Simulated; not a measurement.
Reactions of `[F][AlH][S][SiH3]`.

Program: an electronic-structure code. Geometries: PBE0-D4/def2-TZVP. ΔE: electronic, gas phase. CCSD(T)/CBS is the MP2 limit (def2-TZVPP, def2-QZVPP) plus CCSD(T) − MP2 in def2-TZVPP, frozen cores. This one scheme is used for every species. DFT in def2-TZVPP. No spin–orbit coupling; open shells (•) take unrestricted orbitals. For Br, Se outer-core shells are correlated without core-valence functions, which leaves a few kJ/mol of doubt a bond. Scalar relativity is left out up to krypton. Each species was taken in one conformer, which may not be the lowest. Close contacts that the SMILES don't draw, and that count in the energies: Al···F 1.96 Å in `FC[S][AlH][F]`.

```tsv
reaction	CCSD(T)/CBS(def2) (kJ/mol)
`[F][AlH][S][SiH3]` + `FCS` → `FC[S][AlH][F]` + `[SiH3]S`	-7
`[F][AlH][S][SiH3]` + H₂Se → `[F][AlH][SeH]` + `[SiH3]S`	-1
`[F][AlH][S][SiH3]` + `C[SiH](O)O[SiH3]` → `O[SiH]([SiH3])O[SiH3]` + `C[S][AlH][F]`	147
`[F][AlH][S][SiH3]` + HBr → `[F][AlH][Br]` + `[SiH3]S`	-42
`[F][AlH][S][SiH3]` → `[F][AlH]`• + `[SiH3][S]`•	?
```

Fill in the missing values. (Estimate.)

The calculation gave: `[F][AlH][S][SiH3]` → `[F][AlH]`• + `[SiH3][S]`•: +417.4 kJ/mol.

Largest T1 diagnostic: 0.016, for `[F][AlH]`•.

Wall-clock times of runs on species here: PBE0-D4/def2-TZVP vibrational analysis (12 runs), 3.5 s to 3 min each. They ran on 2 threads of AMD EPYC 7R13 or Arm Neoverse V1 (where recorded), plus one NVIDIA H100 GPU for one of the runs. Some shared hosts and GPUs; development build.
